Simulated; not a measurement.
`B/C=C(\F)Cl` + `[SiH3]N[SiH3]` → `BN([SiH3])[SiH3]` + `C=C(F)Cl` at 700 K and 1 bar (ligand exchange at a B–C bond).

Computed with an electronic-structure code on PBE0-D4/def2-TZVP structures; ΔE is electronic, products minus reactants. CCSD(T)/CBS is the MP2 limit (def2-TZVPP, def2-QZVPP) plus CCSD(T) − MP2 in def2-TZVPP, frozen cores. This one scheme is used for every species.

```tsv
species	CCSD(T)/CBS energy (Eh)	H − E (kJ/mol)	S (J/(mol·K))
`B/C=C(\F)Cl`	-662.22491	185.0	405.5
`[SiH3]N[SiH3]`	-637.10515	245.6	444.2
`BN([SiH3])[SiH3]`	-662.52490	292.0	480.2
`C=C(F)Cl`	-636.83922	138.6	349.9
```

H − E and S are ideal-gas, rigid-rotor, harmonic terms from PBE0-D4/def2-TZVP. 1 Eh = 2625.50 kJ/mol, R = 8.31446 J/(mol·K).

Problem. By hand: ΔE, ΔH, ΔS and ΔG.

Solution. ΔE = (-662.52490) + (-636.83922) − (-662.22491) − (-637.10515) = -0.03406 Eh = -89.4 kJ/mol. Δ(H − E) = 292.0 + 138.6 − 185.0 − 245.6 = 0.0, so ΔH = -89.4 kJ/mol. ΔS = 480.2 + 349.9 − 405.5 − 444.2 = -19.6 J/(mol·K). ΔG = -89.4 − 700 × (-19.6)/1000 = -75.7 kJ/mol.

Problem. By hand: the equilibrium constant, and the temperature at which ΔG would vanish if ΔH and ΔS stayed fixed.

Solution. log₁₀ K = −ΔG/(RT ln 10) = 5.6. ΔG = 0 at ΔH/ΔS = 4561 K, far beyond where these terms or the molecules hold.

ΔH outweighs TΔS. A doubt of 5 kJ/mol in ΔE shifts log₁₀ K by 0.4 here. Modes under 60 cm⁻¹, often nearly free rotors, make the harmonic entropy too high. These are equilibria of isolated gas molecules and say nothing of rates. Largest T1 diagnostic: 0.013 (customary marks: 0.02 for closed shells, 0.045 for open ones).

Wall times of runs on species here (6 to 12 atoms): PBE0-D4/def2-TZVPP single point (4 runs), 2.8 to 4.5 s each; MP2/def2-QZVPP single point (3 runs), 20 to 33 s each; PBE0-D4/def2-TZVP relaxation (4 runs), 24 to 64 s each; PBE0-D4/def2-TZVP vibrational analysis (4 runs), 73 s to 3.5 min each. They ran on 2 to 4 threads of Arm Neoverse N1 or Arm Neoverse V2 (where recorded). Some hosts were shared, so the times are rough. The program was a development build.
